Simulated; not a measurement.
## A barrier at the coupled-cluster level

Start structure (CH₄BFO, singlet), relaxed at PBE0-D4/def2-TZVP:

```json
{"atom": "B1", "x (Å)": "-0.4742", "y (Å)": "0.1069", "z (Å)": "0.5677"}
{"atom": "O2", "x (Å)": "-0.0521", "y (Å)": "-0.6141", "z (Å)": "1.6333"}
{"atom": "C3", "x (Å)": "0.2240", "y (Å)": "0.1746", "z (Å)": "-0.8330"}
{"atom": "H4", "x (Å)": "-0.4717", "y (Å)": "-0.1507", "z (Å)": "-1.6121"}
{"atom": "F5", "x (Å)": "-1.5885", "y (Å)": "0.8095", "z (Å)": "0.7679"}
{"atom": "H6", "x (Å)": "0.7505", "y (Å)": "-1.1090", "z (Å)": "1.4608"}
{"atom": "H7", "x (Å)": "1.1303", "y (Å)": "-0.4282", "z (Å)": "-0.9135"}
{"atom": "H8", "x (Å)": "0.4819", "y (Å)": "1.2108", "z (Å)": "-1.0709"}
```

The step: CH₄BFO ([CH3][B]([OH])[F]) → CH₂BF ([CH2][B][F]) + H₂O (still joined by a long B–O bond); bonds formed: O2–H4; bonds broken: C3–H4; bonds weakened to dative contacts: B1–O2. Computed with an electronic-structure code (basis: def2-TZVPP and def2-QZVPP); correlated methods freeze the cores. Extrapolation: Hartree–Fock as exp(−7.88 √X), correlation as X^−2.97. Energies below are by CCSD(T) at an estimated basis limit (MP2 extrapolated from triple and quadruple zeta, plus CCSD(T) − MP2 in triple zeta).

Task: What are the electronic barrier and the energy of the step, from the start structure to the end structure? (Judge from chemistry; the value comes from the calculation.)

Result: Computed: Barrier 3.837 eV; step energy 3.261 eV (uphill); reverse barrier, their difference, 0.577 eV. Barrier and step energy count from the start structure, the reverse barrier from the end structure.

The saddle point: One imaginary mode of 1315i cm⁻¹.
```csv
pair,start (Å),saddle (Å),end (Å)
O2–H4,3.31,1.14,0.97
B1–O2,1.35,1.56,1.62
C3–H4,1.09,1.64,2.54
```

Zero-point energy (harmonic, PBE0-D4): ZPE is 1.596 eV at the start and 1.434 eV at the saddle, so the barrier goes from 3.837 to 3.675 eV.

The T1 diagnostic stays at or below 0.013.

Labels in which every atom is bracketed show which atoms are joined, not bond orders.

For scale, one of the runs: CCSD(T)/def2-TZVPP, 180 basis functions, launched by `dft run in.yaml --threads 2 --pin off --events-out ev --progress --plain --max-ram 4352MiB`. Time: 51 s of wall clock on 2 CPU threads of an Arm Neoverse V1; the host was shared. Peak host memory: 1.9 GiB.
